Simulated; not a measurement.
All-electron atom: Pu51+ in [Kr] 4d7 (the NIST ground configuration). All-electron calculation, scalar-relativistic Kohn-Sham, PBE, spin-unpolarised, spherical densities, point nucleus. Program: a radial shooting solver on a logarithmic mesh with Libxc functionals.

Radial electron density D(r) = 4 pi r^2 rho(r):

r (bohr)  D(r) (e/bohr)
0.001142          29.55
0.001463          39.82
0.00189           53.19
0.002442          69.36
0.003129          87.10
0.004042          106.0
0.005179          122.4
0.00669           133.8
0.008573          136.7
0.01107           131.0
0.01431           122.1
0.01833           121.0
0.02368           137.1
0.03035           165.5
0.0392            185.3
0.05063           174.0
0.06489           149.0
0.08382           150.2
0.1074            170.6
0.1387            148.0
0.1792            88.03
0.2297            69.88
0.2967            73.16
0.3802            42.88
0.4911            10.23
0.6293           0.9348
0.8129          0.02224
1.05          0.0001059

D(r) has 4 maxima, at r = 0.00817, 0.0408, 0.112, 0.276 bohr, and minima at 0.0167, 0.0732, 0.221 bohr, inside which lie 1.83, 10.88, 29.21 electrons.

The calculation behind this needed 0.13 s (wall time) on one thread (processor not recorded).
